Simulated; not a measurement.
Gas-phase electronic energies from the program, PBE0-D4/def2-TZVP geometries. CCSD(T)/CBS is the MP2 limit (def2-TZVPP, def2-QZVPP) plus CCSD(T) − MP2 in def2-TZVPP, frozen cores. Functionals use def2-TZVPP. For Ge outer-core shells are correlated without core-valence functions, which leaves a few kJ/mol of doubt a bond. Scalar relativity is left out up to krypton. Each species was taken in one conformer, which may not be the lowest.

`[BH2][GeH2][CH]=O` + `[SiH3]N[SiH2]Cl` → `O=[CH][GeH2][Cl]` + `B[SiH2]N[SiH3]`  (redistribution)

`[BH2][GeH2][CH]=O`:

Cartesian coordinates in Å:
```
B -1.357 -0.993 -0.357
Ge 0.484 -0.123 -0.603
C 0.782 1.050 1.017
O 1.470 0.729 1.942
H -1.473 -2.159 -0.131
H -2.337 -0.311 -0.389
H 0.491 0.847 -1.802
H 1.681 -1.078 -0.697
H 0.260 2.037 1.019
```

`[SiH3]N[SiH2]Cl`:

Z-matrix (Å, degrees):
```
Si
N 1 1.734
H 1 1.484 2 106.6
H 1 1.487 2 112.3 3 120.0
H 1 1.487 2 110.5 3 -119.6
Si 2 1.708 1 127.5 3 -13.2
H 2 1.011 1 116.1 3 179.3
Cl 6 2.065 2 113.2 1 -84.2
H 6 1.479 2 109.4 1 157.8
H 6 1.477 2 108.8 1 33.9
```

`O=[CH][GeH2][Cl]`:

Z-matrix (Å, degrees):
```
Ge
C 1 2.008
Cl 1 2.156 2 106.1
H 1 1.533 2 111.1 3 -117.2
H 1 1.533 2 111.1 3 117.2
O 2 1.197 1 120.9 3 179.9
H 2 1.114 1 117.6 3 -0.1
```

`B[SiH2]N[SiH3]`:

```xyz
12

B     0.562    2.017    1.528
Si    0.843    0.346    0.460
N    -0.529   -0.082   -0.509
Si   -0.922   -1.616   -1.191
H     1.329    2.302    2.401
H    -0.323    2.793    1.305
H     2.077    0.618   -0.352
H     1.171   -0.827    1.317
H    -1.096    0.697   -0.812
H    -0.523   -1.749   -2.622
H    -2.390   -1.851   -1.117
H    -0.198   -2.648   -0.406
```

```csv
level,ΔE (kJ/mol),difference from CCSD(T)/CBS
r2SCAN-D4,57.4,-0.6
B97M-V,49.2,-8.8
CAM-B3LYP-D4,51.1,-6.9
B2PLYP,52.7,-5.3
r2SCANh,56.1,-1.9
CCSD/def2-SVP,43.6,-14.4
SCS-MP2/def2-TZVPP,52.7,-5.3
CCSD(T)/def2-TZVPP,53.2,-4.8
MP2/def2-QZVPP,59.8,1.8
SCS-MP2/def2-QZVPP,54.8,-3.2
CCSD(T)/CBS,58.0,0
```

Largest T1 diagnostic among the species: 0.016.

Leaving LDA and LC-ωPBE aside and taking each functional with its dispersion term where it has one, the values, not all of them listed here, spread over 9.0 kJ/mol, from ωB97X-V to r2SCAN-D4. LDA lies +6.7 kJ/mol from PBE without D4. From BLYP to BHLYP (50 % exact exchange), in def2-TZVPP and without D4, ΔE moves by −3.6 kJ/mol. In def2-TZVPP, CCSD(T) changes the Hartree–Fock value by +9.9 kJ/mol (the triples alone add +1.4 kJ/mol) and MP2 changes it by +13.8 kJ/mol.

CCSD(T)/CBS has its own doubt, a few kJ/mol and more with outer-core shells, so smaller differences from it don't rank the levels.

Wall times of runs on species here (7 to 12 atoms): LC-wPBE/def2-TZVPP single point (3 runs), 2.8 to 3.4 s each; CAM-B3LYP-D4/def2-TZVPP single point (4 runs), 3.4 to 4.3 s each; r2SCAN-D4/def2-TZVPP single point (4 runs), 3.9 to 6.5 s each; B97M-V/def2-TZVPP single point (4 runs), 6.5 to 12 s each; PBE0-D4/def2-TZVP relaxation (4 runs), 33 to 97 s each; PBE0-D4/def2-TZVP vibrational analysis (4 runs), 1.9 to 2.4 min each. They ran on 2 to 4 threads of Arm Neoverse V1 or Arm Neoverse V2 (where recorded). Some hosts were shared, and the program was a development build.
